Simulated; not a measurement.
Gas-phase electronic energies from the program, PBE0-D4/def2-TZVP geometries. CCSD(T)/CBS is the MP2 limit (def2-TZVPP, def2-QZVPP) plus CCSD(T) − MP2 in def2-TZVPP, frozen cores. This one scheme is used for every species. Functionals use def2-TZVPP. B3LYP here is the variant with VWN-RPA as its local correlation; programs differ in this. For Se outer-core shells are correlated without core-valence functions, which leaves a few kJ/mol of doubt a bond. Scalar relativity is left out up to krypton. One conformer a species, not always the lowest.

Consider the ligand exchange at the Si–Se bond: `N=C[SiH2][SeH]` + NH₃ → `N=C[SiH2]N` + H₂Se.

`N=C[SiH2][SeH]`:

Cartesian coordinates in Å:
```
N -1.126 1.538 -0.105
C -0.176 0.911 0.457
Si -0.106 -0.965 0.291
Se 1.767 -1.558 -0.867
H -1.047 2.548 0.033
H 0.626 1.421 1.012
H -1.348 -1.439 -0.360
H 0.091 -1.594 1.622
H 1.319 -0.863 -2.081
```

NH₃:

```xyz
4

N    -0.021    0.251   -0.127
H     0.020    0.342    0.881
H    -0.811   -0.345   -0.339
H     0.813   -0.248   -0.414
```

`N=C[SiH2]N`:

Z-matrix (Å, degrees):
```
Si
C 1 1.895
N 1 1.713 2 115.4
H 1 1.488 2 106.8 3 -121.4
H 1 1.488 2 106.9 3 121.4
N 2 1.271 1 119.5 3 0.0
H 2 1.104 1 118.8 3 179.9
H 3 1.009 1 117.5 2 67.5
H 3 1.009 1 117.4 2 -66.0
H 6 1.023 2 111.6 1 180.0
```

H₂Se:

Cartesian coordinates in Å:
```
Se -0.513 0.148 -0.428
H 0.815 0.720 -0.181
H -0.302 -0.868 0.609
```

Question: Is it downhill or uphill in electronic energy at CCSD(T)/CBS, and by how much? (Estimate.)

Answer: the program gave: Uphill: ΔE = +4.4 kcal/mol.

Question: What do these levels give: PBE-D4, PBE0-D4, B3LYP-D4, B2PLYP, r2SCAN, PBE0, B3LYP, HF/def2-TZVPP, CCSD(T)/def2-TZVPP, SCS-MP2/def2-QZVPP, MP2/CBS(def2), CCSD/CBS(def2)? (An estimate is asked.)

Answer: Computed: PBE-D4 5.7, PBE0-D4 5.2, B3LYP-D4 3.4, B2PLYP 3.1, r2SCAN 4.1, PBE0 4.8, B3LYP 2.7, HF/def2-TZVPP 1.2, CCSD(T)/def2-TZVPP 3.3, SCS-MP2/def2-QZVPP 3.7, MP2/CBS(def2) 5.3, CCSD/CBS(def2) 3.8 kcal/mol.

Largest T1 diagnostic among the species: 0.012.

In def2-TZVPP, CCSD(T) changes the Hartree–Fock value by +2.1 kcal/mol (the triples alone add +0.5 kcal/mol) and MP2 changes it by +3.1 kcal/mol.

Wall times of runs on species here (3 to 10 atoms): PBE0-D4/def2-TZVPP single point (4 runs), 0.46 to 3.4 s each on 2 to 4 threads; PBE-D4/def2-TZVPP single point (4 runs), 0.8 to 2.9 s each on 2 to 4 threads; PBE0-D4/def2-TZVP vibrational analysis (3 runs), 4.5 s to 2.3 min each on 2 threads; CCSD(T)/def2-QZVPP single point (2 runs), 7.5 to 10 s each on 2 threads; MP2/def2-QZVPP single point (2 runs), 23 to 25 s each on 2 to 4 threads; CCSD(T)/def2-TZVPP single point (4 runs), 1.4 s to 1.7 min each on 2 to 4 threads. They ran on various AMD EPYC and Arm Neoverse processors. The hosts were shared, so the times are rough. The program was a development build.
